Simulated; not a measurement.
A set of 12 reactions (isomerisation), with CCSD(T)/CBS values in kJ/mol:

```csv
reaction,ΔE
`BN[SiH2]O` → `BO[SiH2]N`,-1.2
`[SiH3]C1C=C1` → `C=C=C[SiH3]`,-112.5
`C1[SiH2]CS1` → `CC1[SiH2]S1`,-26.5
`CC[Si]N` → `CN(C)[SiH]`,88.4
`[SiH3]CC(Cl)Cl` → `CC[SiH](Cl)Cl`,-328.6
`S=C[CH2][GeH3]` → `C=[C](S)[GeH3]`,12.4
`C=C(O)BCl` → `O=CCBCl`,-20.5
`CBNCO` → `CB(O)CN`,-51.8
`CC1OCCO1` → `C=COCCO`,56.4
`[SiH3][CH2][SnH2][Cl]` → `ClC[SiH2][SnH3]`,139.2
`OC[Si]1(Cl)CS1` → `C[Si](S)(Cl)C=O`,-64.3
`NC([SiH3])[SiH2]O` → `C[SiH2][SiH](N)O`,-153.9
```

Calculated with an electronic-structure code (gas phase, PBE0-D4/def2-TZVP geometries, no zero-point term in ΔE). CCSD(T)/CBS adds triple-zeta CCSD(T) − MP2 to the extrapolated MP2 energy (def2 sets, frozen cores). DFT in def2-TZVPP. B3LYP here is the variant with VWN-RPA as its local correlation; programs differ in this. def2 core potentials past Kr. For Ge, Sn outer-core shells are correlated without core-valence functions, which leaves a few kJ/mol of doubt a bond. Scalar relativity is left out up to krypton. One conformer a species, not always the lowest. Close contacts that the SMILES don't draw, and that count in the energies: S···Si 2.59 Å in `C1[SiH2]CS1`.

Problem. Give the mean, mean absolute and largest difference (level minus CCSD(T)/CBS, kJ/mol) for: PBE-D4, r2SCAN-D4, B3LYP-D4, ωB97X-V, B2PLYP, PBE, PBE0, B3LYP, MP2/def2-TZVPP, HF/def2-QZVPP, MP2/def2-QZVPP, SCS-MP2/def2-QZVPP, HF/CBS(def2), MP2/CBS(def2). (Estimate.)

Solution. The program gave:
```json
{"level": "PBE-D4", "mean": "-0.4", "mean absolute": "5.6", "largest": "-22.1"}
{"level": "r2SCAN-D4", "mean": "-1.9", "mean absolute": "3.5", "largest": "-9.2"}
{"level": "B3LYP-D4", "mean": "-4.0", "mean absolute": "5.5", "largest": "-16.9"}
{"level": "ωB97X-V", "mean": "0.8", "mean absolute": "5.2", "largest": "15.1"}
{"level": "B2PLYP", "mean": "-2.9", "mean absolute": "4.3", "largest": "-10.4"}
{"level": "PBE", "mean": "-0.7", "mean absolute": "6.3", "largest": "-22.0"}
{"level": "PBE0", "mean": "0.6", "mean absolute": "4.8", "largest": "-15.7"}
{"level": "B3LYP", "mean": "-4.7", "mean absolute": "6.7", "largest": "-18.3"}
{"level": "MP2/def2-TZVPP", "mean": "1.3", "mean absolute": "3.8", "largest": "8.2"}
{"level": "HF/def2-QZVPP", "mean": "-7.0", "mean absolute": "10.9", "largest": "-34.3"}
{"level": "MP2/def2-QZVPP", "mean": "1.6", "mean absolute": "4.1", "largest": "9.6"}
{"level": "SCS-MP2/def2-QZVPP", "mean": "0.1", "mean absolute": "3.1", "largest": "6.8"}
{"level": "HF/CBS(def2)", "mean": "-7.0", "mean absolute": "11.0", "largest": "-34.4"}
{"level": "MP2/CBS(def2)", "mean": "1.8", "mean absolute": "4.7", "largest": "10.4"}
```

The largest T1 diagnostic in the set is 0.015, for `CN(C)[SiH]` (customary mark 0.02).

CCSD(T)/CBS is a level of theory with its own doubt, and the functionals carry their triple-zeta basis error, so these figures describe this set and don't rank the functionals.

Wall-clock times of runs on species here (9 to 14 atoms): PBE-D4/def2-TZVPP single point (24 runs), 1.6 to 29 s each on 2 to 4 threads, plus one NVIDIA H100 GPU for 2 of the runs; r2SCAN-D4/def2-TZVPP single point (24 runs), 2.2 to 39 s each on 2 to 4 threads, plus one NVIDIA H100 GPU for 2 of the runs; MP2/def2-QZVPP single point (24 runs), 3.6 s to 1.9 min each on 2 to 4 threads, plus one NVIDIA H100 GPU for 3 of the runs; PBE0-D4/def2-TZVP vibrational analysis (13 runs), 72 s to 4.2 min each on 2 to 4 threads, plus one NVIDIA H100 GPU for one of the runs. They ran on various AMD EPYC, Arm Neoverse and Intel Xeon processors (where recorded). Some hosts and some GPUs were shared, so the times are rough. The program was a development build.
